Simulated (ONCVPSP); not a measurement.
# Scattering properties, ONCV potential for Cu (Z = 29)

ONCVPSP 4.0.1 input, shortened (lines: element, Z, core and valence counts, functional; n l f; lmax; l rc ep ncon nbas qcut; lloc lpopt rc5 dvloc0; l nproj debl; icmod fcfact rcfact), PBEsol, scalar-relativistic:

```
  Cu 29.00    3    4  -116133      upf
    1    0    2.00
    2    0    2.00
    2    1    6.00
    3    0    2.00
    3    1    6.00
    3    2   10.00
    4    0    1.00
    2
    0    1.15    0.00    3    6    8.70
    1    1.00    0.00    4    9   14.00
    2    1.00    0.00    5    9   13.00
    2    5    1.00    0.00
    0    2    1.20
    1    2    0.40
    2    0    1.50
    0    0.00    0.00
```

In the p channel the program set the typed energies aside and used -2.646, 0.250 Ha.

The phase is arctan(r·R′/R) of the radial function R(r), unwrapped; energies in Ha, scanned from -6 to 5 Ha. A pole is an energy at which the radial function vanishes at the test radius. The pseudo phase is shifted by a multiple of π to meet the all-electron one at the reference energy, and phase errors are pseudo minus all-electron; the curves can meet again beyond the range given. Levels narrower than the energy grid can be missing from the lists of poles.

```
channel  radius (bohr)  reference energy (Ha)  poles, all-electron  poles, pseudo  unbroken range about the reference energy with phases within 0.05 rad  phase error 1 Ha above the reference energy (rad)
      s           1.16                  -0.17                -3.29          -3.29                                                        the whole range                                             +0.000
      p           1.01                  -2.65                -0.48          -0.48                                                        the whole range                                             -0.000
      d           1.01                  -0.19                 1.93           2.10                                                              below 3.4                                             +0.006
```

Phases in the d channel:

| E (Ha) | all-electron | pseudo |
| --- | --- | --- |
| -5.96 | 1.156 | 1.167 |
| -5.68 | 1.139 | 1.151 |
| -5.40 | 1.121 | 1.134 |
| -5.12 | 1.101 | 1.114 |
| -4.84 | 1.078 | 1.093 |
| -4.56 | 1.052 | 1.067 |
| -4.28 | 1.022 | 1.038 |
| -4.00 | 0.986 | 1.005 |
| -3.72 | 0.945 | 0.965 |
| -3.44 | 0.895 | 0.916 |
| -3.16 | 0.834 | 0.858 |
| -2.88 | 0.758 | 0.784 |
| -2.60 | 0.662 | 0.691 |
| -2.32 | 0.540 | 0.571 |
| -2.04 | 0.383 | 0.415 |
| -1.76 | 0.184 | 0.215 |
| -1.48 | -0.056 | -0.029 |
| -1.20 | -0.317 | -0.299 |
| -0.92 | -0.570 | -0.561 |
| -0.64 | -0.789 | -0.786 |
| -0.36 | -0.965 | -0.965 |
| -0.08 | -1.104 | -1.104 |
| 0.20 | -1.213 | -1.212 |
| 0.48 | -1.300 | -1.296 |
| 0.76 | -1.371 | -1.365 |
| 1.04 | -1.430 | -1.421 |
| 1.32 | -1.481 | -1.469 |
| 1.60 | -1.525 | -1.510 |
| 1.88 | -1.564 | -1.545 |
| 2.16 | -1.600 | -1.577 |
| 2.44 | -1.634 | -1.606 |
| 2.72 | -1.666 | -1.633 |
| 3.00 | -1.697 | -1.658 |
| 3.28 | -1.728 | -1.683 |
| 3.56 | -1.759 | -1.706 |
| 3.84 | -1.791 | -1.729 |
| 4.12 | -1.824 | -1.751 |
| 4.40 | -1.860 | -1.774 |
| 4.68 | -1.899 | -1.798 |
| 4.96 | -1.941 | -1.822 |

The ONCVPSP run behind this took 3.5 s (wall time) on one thread (processor not recorded).
